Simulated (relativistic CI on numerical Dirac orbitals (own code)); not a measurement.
Radial Dirac CI calculation of U3+.

Command:

```sh
python run_levels.py task.json out
```

Input:

```
atom U  Z=92  charge=3  electrons=89
nucleus A=238  rms_radius_fm=5.8571
hamiltonian dirac-coulomb  breit=on  qed=on  c_scale=10
orbitals kli  potential=per-configuration
slater_scale 1
correlation none
mixing on
grid step=0.0125 r_max=64.9
scf mixing=0.4 start=green max_iterations=30 tolerance=2e-08 node_fill=0.05
configurations
  [Rn] 5f3
  [Rn] 5f2 6d
end
```

Output:

```
SCF 1: [Rn] 5f3
 iter      energy (Ha)   residual   last orbital (Ha)
    1    -25653.864308   2.53e+00     -2.76058
    2    -25678.272640   6.51e-01     -1.99413
    3    -25680.271626   1.68e-01     -1.82150
    4    -25680.332488   1.10e-01     -1.83709
    5    -25680.350201   6.77e-03     -1.84354
    6    -25680.350709   2.93e-03     -1.84531
    7    -25680.350478   1.02e-03     -1.84566
    8    -25680.350517   1.10e-04     -1.84651
    9    -25680.350511   3.78e-05     -1.84656
   10    -25680.350503   1.02e-06     -1.84657
   11    -25680.350503   5.84e-08     -1.84657
   12    -25680.350503   3.91e-08     -1.84657
   13    -25680.350503   1.99e-09     -1.84657
SCF 2: [Rn] 5f2 6d
 iter      energy (Ha)   residual   last orbital (Ha)
    1    -25655.520681   2.43e+00     -1.65664
    2    -25677.980537   6.65e-01     -1.17153
    3    -25679.990810   1.57e-01     -1.04364
    4    -25680.051128   7.92e-02     -1.07422
    5    -25680.059541   1.69e-02     -1.06078
    6    -25680.058475   2.61e-03     -1.05410
    7    -25680.058951   4.86e-04     -1.05531
    8    -25680.058904   6.79e-05     -1.05516
    9    -25680.058895   1.35e-05     -1.05514
   10    -25680.058896   5.13e-07     -1.05515
   11    -25680.058896   2.36e-08     -1.05515
   12    -25680.058896   2.04e-09     -1.05515
orbital energies (Ha): 5p3/2 -8.0537  5d3/2 -4.8996  5d5/2 -4.8967  6s -2.3593  6p1/2 -1.8489  6p3/2 -1.8466  5f5/2 -1.3977  5f7/2 -1.3973
configuration averages (Ha): Dirac-Coulomb, Breit, QED
  5f3                         -25680.350503    0.326810   10.128359
  5f2 6d                      -25680.058896    0.326853   10.128817
levels: no., configuration, term, J, E (cm-1), weight
   1 5f3                    4I*  9/2              0.0  1.00
   2 5f3                    4I*  11/2            42.8  1.00
   3 5f3                    4I*  13/2            93.2  1.00
   4 5f3                    4I*  15/2           151.1  1.00
   5 5f3                    4F*  3/2          10800.8  1.00
   6 5f3                    4F*  5/2          10820.2  1.00
   7 5f3                    4F*  7/2          10847.1  1.00
   8 5f3                    4S*  3/2          10847.2  1.00
   9 5f3                    4F*  9/2          10881.2  1.00
  10 5f3                    2H*  9/2          11112.2  1.00
  11 5f3                    2H*  11/2         11178.0  1.00
  12 5f3                    2G*  7/2          14648.5  1.00
  13 5f3                    2G*  9/2          14686.4  1.00
  14 5f3                    2K*  13/2         16504.1  1.00
lowest total energy -25669.991828 Ha
end: converged
```

Against the reference input this run has: iteration limit 30, speed of light × 10. The reference run ends at -27987.042557 Ha with Breit and QED terms. With a changed speed of light or nuclear radius the levels are not those of the real ion, and the QED model is not rescaled.

With so few configurations and no correlation, terms lie too far apart (by 10 to 50 % or more near neutrality), their order can be wrong, and levels of other configurations are missing. Levels that differ in their count of f electrons can be misplaced by tens of thousands of cm⁻¹.
